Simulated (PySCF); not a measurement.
The complex [Ti(CN)6]3- (charge -3) contains Ti(III), shell d1. The structure is a model geometry with rigid ligands and bond lengths from ionic radii, not a minimum; coordination octahedral, point group Oh, metal–donor distances 2.07 Å.

The d shell alone is too small an active space for [Ti(CN)6]3- (an active orbital has only 0.69 squared overlap with the free ion's shell): its levels, fitted parameters, g values and moments show what this model gives and aren't sound predictions.

```
13

Ti    0.0000    0.0000    0.0000
C     0.0000    0.0000    2.0700
N     0.0000    0.0000    3.2350
C     0.0000    0.0000   -2.0700
N     0.0000    0.0000   -3.2350
C     2.0700    0.0000    0.0000
N     3.2350    0.0000    0.0000
C    -2.0700    0.0000    0.0000
N    -3.2350    0.0000    0.0000
C     0.0000    2.0700    0.0000
N     0.0000    3.2350    0.0000
C     0.0000   -2.0700    0.0000
N     0.0000   -3.2350    0.0000
```

Method (PySCF 2.14, density fitting): CASSCF(1,5) with orbitals averaged over all microstates of the shell, strongly contracted NEVPT2 on the averaged canonical orbitals; basis x2c-TZVPall on the metal, x2c-SVPall elsewhere; spin-free X2C; IEF-PCM water; spin-orbit coupling by state interaction with the mean-field operator over all roots.

(1) What is the ground state?

(2) Where do the spin-allowed transitions within the shell lie?

(3) Give the fitted ligand-field and repulsion parameters.

(4) What magnetic behaviour follows?

The ground state is orbitally degenerate in this regular structure, which would distort (Jahn–Teller), so its moment is that of the undistorted model. NEVPT2 lifts 2Eg from 30961 to 35329 cm⁻¹; on the d shell alone it tends to overshoot states that fill the eg-type orbitals. NEVPT2 on the d shell alone tends to put d–d bands too high for such charged or covalently bound ions.

The job took 28 s on one thread of Arm Neoverse V1 (shared host), with 216 basis functions and a peak of 0.6 GiB, launched as `OMP_NUM_THREADS=1 python lf_run.py task.json out`.

Results:

(1) 2T2g (S = 1/2, orbital degeneracy 3), with 1.0 electrons in the lower (t2g-type) set and 0.0 in the upper (eg-type) set, by NEVPT2.

(2) By NEVPT2: 2Eg at 35329 cm⁻¹ (283 nm). All are electric-dipole forbidden at this geometry.

(3) At NEVPT2 level: orbital energies 0, 0, 0, 35329, 35329 cm⁻¹; 10Dq = 35329 cm⁻¹; ζ = 122 cm⁻¹ (free ion 152).

(4) Degenerate or low-lying orbital states mix with the ground state, so no spin-only Hamiltonian applies. The lowest spin-orbit level is 4-fold; the next lies at 165.5 cm⁻¹. μeff is 1.96 μB at 300 K and 0.50 μB at 10 K; the spin-only value is 1.73 μB.
